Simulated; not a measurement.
Reactions of `[OH][Ge][Cl]`.

Program: an electronic-structure code. Geometries: PBE0-D4/def2-TZVP. ΔE: electronic, gas phase. CCSD(T)/CBS is the MP2 limit (def2-TZVPP, def2-QZVPP) plus CCSD(T) − MP2 in def2-TZVPP, frozen cores. This one scheme is used for every species, atoms too. No spin–orbit coupling; open shells (•) take unrestricted orbitals. Spin–orbit coupling would lower the free atoms: a little for Cl, O; clearly for Ge. For Br, Ge outer-core shells are correlated without core-valence functions, so the limit isn't a true one: a few kJ/mol of doubt a bond, and 10 to 20 or more in all where bonds break to atoms. Scalar relativity is left out up to krypton. Each species was taken in one conformer, which may not be the lowest.

Problem. Order these by ΔE at CCSD(T)/CBS, lowest first. (Best estimate.)
A. `[OH][Ge][Cl]` + H₂S → `[OH][Ge][SH]` + HCl
B. `[OH][Ge][Cl]` + silanol → `[OH][Ge][O][SiH3]` + HCl
C. `[OH][Ge][Cl]` → Cl• + Ge• + H• + O•
D. `[OH][Ge][Cl]` + silanol → `[SiH3][O][Ge][Cl]` + H₂O
E. `[OH][Ge][Cl]` + HBr → `[Cl][Ge][Br]` + H₂O
F. `[OH][Ge][Cl]` + H₂O → `[OH][Ge][OH]` + HCl
G. `[OH][Ge][Cl]` + tert-butanol → `CC(C)(C)[O][Ge][Cl]` + H₂O
H. `[OH][Ge][Cl]` + HCl → `[Cl][Ge][Cl]` + H₂O

Solution. E (-8.5 kcal/mol), H (-6.4 kcal/mol), D (-3.6 kcal/mol), G (-0.7 kcal/mol), B (+5.5 kcal/mol), A (+8.2 kcal/mol), F (+11.6 kcal/mol), C (+313.7 kcal/mol).

Largest T1 diagnostic: 0.015, for `[OH][Ge][SH]`.

Wall times of runs on species here (2 to 16 atoms): PBE0-D4/def2-TZVPP single point (14 runs), 0.2 to 6.5 s each on 2 to 4 threads, plus one NVIDIA H100 GPU for one of the runs; PBE0-D4/def2-TZVP vibrational analysis (13 runs), 0.8 s to 2.4 min each on 2 to 4 threads, plus one NVIDIA H100 GPU for one of the runs. They ran on AMD EPYC 7R13 or Arm Neoverse V1 (where recorded). Some hosts and some GPUs were shared, so the times are rough. The program was a development build.
